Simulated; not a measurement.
Abridged output of a molecular run:

```
Functional definition: HF
2350 factors; integrals over basis functions are off by at most 1.5e-3 eV
mean field evaluation 1: about -26212.3079 eV, gradient 4.8e1 eV
mean field evaluation 2: about -26212.3257 eV, gradient 4.8e1 eV
mean field evaluation 4: about -26218.6071 eV, gradient 5.6e0 eV
mean field evaluation 8: about -26218.7027 eV, gradient 2.7e-1 eV
mean field evaluation 16: about -26218.6763 eV, gradient 1.7e0 eV
mean field -26218.70301204 eV, -963.5195640174 hartree, gradient 1.7e-6 eV, S^2 0.000000; 0 other end points of the search recorded, 0 dependent functions left out
16 core orbitals not correlated: weight in the atoms' cores, before any rotation towards them, 1.000 or more for the frozen orbitals, at most 0.000 for the correlated occupied ones
reference -26218.70301204 eV, -963.5195640174 hartree; 33, 33 occupied and 173, 173 virtual orbitals, 2350 factors
second order -35.19946165 eV of doubles, -0.00000000 eV of singles
cycle   1  -37.04612379 eV  change    -1.8e0 eV  update   1.2e-1
cycle   2  -37.95631951 eV  change   -9.1e-1 eV  update   3.6e-2
cycle   3  -38.13075279 eV  change   -1.7e-1 eV  update   1.7e-2
cycle   4  -38.13351423 eV  change   -2.8e-3 eV  update   4.1e-3
cycle   5  -38.13379897 eV  change   -2.8e-4 eV  update   1.9e-3
cycle   6  -38.13394943 eV  change   -1.5e-4 eV  update   6.7e-4
cycle   7  -38.13372267 eV  change    2.3e-4 eV  update   3.0e-4
cycle   8  -38.13373400 eV  change   -1.1e-5 eV  update   9.7e-5
cycle   9  -38.13372466 eV  change    9.3e-6 eV  update   3.3e-5
perturbative correction -1.15500552 eV, -0.0424456700 hartree
Total energy: -26257.99174223 eV, -964.9633982208 hartree
```

Its atoms:

```xyz
25

C     1.805   -0.583   -0.098
C     0.497   -1.331    0.113
C     0.450   -2.544   -0.815
C     0.402   -1.793    1.567
N    -0.621   -0.454   -0.241
Sn   -0.741    1.524    0.113
C    -2.798    2.034   -0.076
C     0.642    2.646   -1.048
Cl   -0.150    2.011    2.358
H     2.655   -1.244    0.081
H     1.876   -0.206   -1.121
H     1.897    0.257    0.598
H     1.259   -3.244   -0.590
H     0.535   -2.229   -1.857
H    -0.498   -3.079   -0.699
H     1.226   -2.465    1.826
H     0.426   -0.937    2.245
H    -0.534   -2.334    1.735
H    -1.501   -0.915   -0.042
H    -3.383    1.446    0.631
H    -3.144    1.832   -1.091
H    -2.934    3.092    0.147
H     0.355    3.697   -1.038
H     0.642    2.278   -2.075
H     1.639    2.542   -0.623
```

Question: Which basis set was used?
A. def2-SVP
B. def2-QZVPP
C. def2-TZVPP
D. cc-pV(T+d)Z

Answer: A. It gives 222 functions.

Question: Write the keys of the input that set method, charge and spin (a neutral closed shell needs none for the last two).

Answer: 
```yaml
correlation: {method: ccsd_t}
```

Wall-clock times of runs on this molecule (25 atoms): CCSD(T)/def2-SVP single point, 6.5 s; CCSD(T)/def2-TZVPP single point, 87 s. They ran on one NVIDIA H100 GPU, with 6 threads (processor not recorded). Some GPUs were shared with other jobs. The program was a development build.
